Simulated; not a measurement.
Reactions of CH₅ClOSSi, SMILES `CO[SiH](S)Cl`.

Isolated molecules relaxed with PBE0-D4/def2-TZVP; ΔE leaves out vibrations. CCSD(T)/CBS adds triple-zeta CCSD(T) − MP2 to the extrapolated MP2 energy (def2 sets, frozen cores). This one scheme is used for every species. Functionals use def2-TZVPP. For Mg, Se outer-core shells are correlated without core-valence functions, which leaves a few kJ/mol of doubt a bond. Scalar relativity is left out up to krypton. Each species was taken in one conformer, which may not be the lowest.

```
                                                                     reaction  ωB97X-V (kJ/mol)  PBE-D4 (kJ/mol)  PBE0-D4 (kJ/mol)  CCSD(T)/CBS(def2) (kJ/mol)
                                     `CO[SiH](S)Cl` + H₂ → `CO[SiH2]Cl` + H₂S                39               48                45                          42
                                  `CO[SiH](S)Cl` + H₂O → `CO[SiH](O)Cl` + H₂S               -56              -42               -46                         -52
                                    `CO[SiH](S)Cl` + H₂ → `S[SiH2]Cl` + CH₃OH                86               81                80                          88
                       `CO[SiH](S)Cl` + silanol → `[SiH3]O[SiH](S)Cl` + CH₃OH               -17              -15               -18                         -18
          `CO[SiH](S)Cl` + `[SiH3]CC=[Se]` → `CO[SiH]([SiH3])S` + `ClCC=[Se]`               171              158               167                         174
`CO[SiH](S)Cl` + `[NH2][Mg][O][SiH3]` → `[SiH3]O[SiH](S)Cl` + `C[O][Mg][NH2]`                22               21                21                          24
                              `CO[SiH](S)Cl` + `NCF` → `CNCF` + `O[SiH](S)Cl`               -25              -27               -27                         -28
                    `CO[SiH](S)Cl` + `Cl[Si]Cl` → `CO[SiH](Cl)Cl` + `S[Si]Cl`               -22              -22               -23                         -24
                              `CO[SiH](S)Cl` + `CBF` → `CO[SiH](C)Cl` + `FBS`               -16              -18               -16                         -16
                      `CO[SiH](S)Cl` + `N[SiH3]` → `N[SiH](S)Cl` + `CO[SiH3]`                -5               -6                -6                          -6
```

Largest T1 diagnostic: 0.016, for `[SiH3]CC=[Se]`.

Wall-clock times of runs on species here (2 to 13 atoms): PBE-D4/def2-TZVPP single point (27 runs), 0.1 to 14 s each on 2 to 4 threads; wB97X-V/def2-TZVPP single point (27 runs), 0.15 to 25 s each on 2 to 4 threads; CCSD(T)/def2-TZVPP single point (27 runs), 0.1 s to 7.9 min each on 2 to 4 threads, plus one NVIDIA H100 GPU for 2 of the runs; PBE0-D4/def2-TZVP vibrational analysis (24 runs), 0.15 s to 10 min each on 2 to 4 threads, plus one NVIDIA H100 GPU for one of the runs. They ran on various AMD EPYC and Arm Neoverse processors (where recorded). Some hosts and some GPUs were shared, so the times are rough. The program was a development build.
